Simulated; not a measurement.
Reactions of BClH4O2Si, SMILES `OB(Cl)O[SiH3]`.

Gas-phase electronic energies from the program, PBE0-D4/def2-TZVP geometries. CBS: MP2 limit from def2 TZ/QZ plus the TZ coupled-cluster correction, frozen cores. This one scheme is used for every species. Functionals use def2-TZVPP. For Br, Ga outer-core shells are correlated without core-valence functions, which leaves a few kJ/mol of doubt a bond. Scalar relativity is left out up to krypton. Each species was taken in one conformer, which may not be the lowest.

```json
{"reaction": "`OB(Cl)O[SiH3]` + `F[SiH2]P` → `F[SiH2]P[SiH3]` + `OB(O)Cl`", "PBE-D4 (eV)": "0.41"}
{"reaction": "`OB(Cl)O[SiH3]` + `N[SiH](F)Br` → `[SiH3]OBCl` + `N[Si](O)(F)Br`", "PBE-D4 (eV)": "0.19"}
{"reaction": "`OB(Cl)O[SiH3]` + `C[SiH](F)CF` → `FCB(Cl)O[SiH3]` + `C[SiH](O)F`", "PBE-D4 (eV)": "0.03"}
{"reaction": "`OB(Cl)O[SiH3]` + `[SiH3][Ga]([Cl])[Cl]` → `OB([SiH3])Cl` + `[SiH3][O][Ga]([Cl])[Cl]`", "PBE-D4 (eV)": "1.20"}
{"reaction": "`OB(Cl)O[SiH3]` + H₂O → `OB(O)Cl` + silanol", "PBE-D4 (eV)": "0.01"}
```

Question: Give the CCSD(T)/CBS values in the same order. (An estimate is asked.)

Answer: Computed: 0.63, 0.11, -0.04, 1.14, 0.07 eV.

Largest T1 diagnostic: 0.013, for `OB([SiH3])Cl`.

Wall-clock times of runs on species here: PBE0-D4/def2-TZVP vibrational analysis (13 runs), 0.8 s to 4 min each. They ran on 2 to 4 threads of various AMD EPYC, Arm Neoverse and Intel Xeon processors (where recorded), plus one NVIDIA H100 GPU for one of the runs. Some shared hosts and GPUs; development build.
